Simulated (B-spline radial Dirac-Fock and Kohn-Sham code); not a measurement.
**Dipole and non-dipole photoemission parameters of Rn²⁺ 5p3/2**

System: radon as Rn²⁺, configuration [Xe] 4f14 5d10 6s2 6p4; threshold 149.1 eV (orbital energy of the model). Level of theory: Dirac-Hartree-Slater photoionisation with a Latter tail; cross sections with all multipoles, angular parameters from the dipole term and its interference with E2; a radial finite-basis atomic code.

For linearly polarised light dσ/dΩ = σ/(4π) [1 + β P₂(cos θ) + (δ + γ cos²θ) sin θ cos φ], with θ from the polarisation vector and φ the angle between the beam and the projection of the electron momentum on the plane normal to the polarisation.

| hν (eV) | σ (kb) | β | γ | δ |
| --- | --- | --- | --- | --- |
| 191 | 291 | -0.289 | 0.303 | -0.039 |
| 213 | 246 | -0.410 | 0.142 | -0.016 |
| 300 | 169 | -0.143 | -0.098 | 0.044 |
| 389 | 131 | 0.247 | -0.024 | 0.054 |
| 450 | 112 | 0.448 | 0.054 | 0.051 |
| 832 | 53.1 | 1.091 | 0.312 | 0.021 |
| 1000 | 41.1 | 1.224 | 0.326 | 0.012 |
| 1670 | 19.0 | 1.495 | 0.219 | -0.002 |
| 2660 | 8.73 | 1.648 | 0.037 | -0.002 |
| 2830 | 7.83 | 1.663 | 0.016 | -0.002 |
| 2930 | 7.36 | 1.671 | 0.005 | -0.001 |
| 2984.4 | 7.12 | 1.675 | 0.000 | -0.001 |
| 3430 | 5.53 | 1.703 | -0.034 | 0.001 |
| 3730 | 4.73 | 1.717 | -0.046 | 0.003 |
| 4710 | 3.01 | 1.748 | -0.040 | 0.007 |
| 4840 | ? | ? | ? | ? |
| 5480 | 2.22 | 1.761 | 0.000 | 0.011 |
| 6000 | 1.84 | 1.766 | 0.039 | 0.012 |
| 7420 | 1.17 | 1.772 | 0.176 | 0.017 |
| 8047.8 | 0.983 | 1.772 | 0.246 | 0.019 |
| 8690 | 0.829 | 1.770 | 0.321 | 0.020 |
| 9251.7 | 0.720 | 1.768 | 0.389 | 0.022 |
| 9600 | 0.662 | 1.766 | 0.432 | 0.023 |
| 12000 | 0.394 | 1.749 | 0.727 | 0.028 |

Question: Give the values at 4840 eV.

Answer: σ = 2.85 kb, β = 1.751, γ = -0.035, δ = 0.008.

Values without a named source are computed, but for edge energies of neutral atoms, which are taken from tables.
